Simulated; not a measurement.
K II, 18 electrons, occupied as [Ar] (the NIST ground configuration). Method: scalar-relativistic Kohn-Sham, SCAN, spin-polarised, spherical densities, finite nucleus; meta-GGA in the generalised Kohn-Sham scheme; Fermi nuclear charge, rms radius 3.4349 fm; computed with a radial shooting solver on a logarithmic mesh with Libxc functionals.

Normalised radial functions P(r) = r R(r), r in bohr:

```
   r/bohr * 3s (the largest magnitude, 0.98, reaches the edge; | marks zero)
 0.004819                             | *
 0.006853                             |  *
 0.009822                             |   *
  0.01408                             |    *
  0.02018                             |     *
  0.02869                             |      *
  0.04113                             |      *
  0.05895                             |      *
  0.08449                             |  *
   0.1201                           * |
   0.1722                    *        |
   0.2468                *            |
   0.3538                   *         |
   0.5071                             | *
    0.721                             |                 *
    1.033                             |                          *
    1.481                             |                     *
    2.123                             |          *
    3.019                             |  *
    4.327                             *
```

3s: eigenvalue -42.873 eV, 2 radial nodes at r = 0.107, 0.481 bohr, <r> = 1.27 bohr, 90 % of the charge inside 1.91 bohr.

Run time: the calculation behind this needed 0.17 s of wall time on one thread (processor not recorded).
